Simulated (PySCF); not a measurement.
Electron correlation in Ca⁻ (calcium, charge -1)

[Ar] 3d1 4s2, 2D determinant. Computed with PySCF 2.14 in def2-QZVPPD (11s6p4d3f, 70 functions), with the non-relativistic Hamiltonian (point nucleus). Frozen: [Ar]; 3 electrons correlated.

```csv
level,correlation energy (mhartree)
CCSD,-52.12
(T),-6.00
CCSD(T),-58.12
```

Diagnostics: T1 = 0.061, D1 = 0.1296, largest double amplitude 0.263.

The configuration of this anion was assumed by filling the next shell in order. It is not the known or likely ground configuration (Ca⁻, Sr⁻ and Ba⁻, for instance, bind a p electron), so these values are not the electron affinity of the element. T1 exceeds 0.03, a sign that the reference determinant is poor. A double-excitation amplitude exceeds 0.15, a sign of near-degeneracy.

Cost of the coupled-cluster step: about 2.7 core-seconds, for 3 correlated electrons.
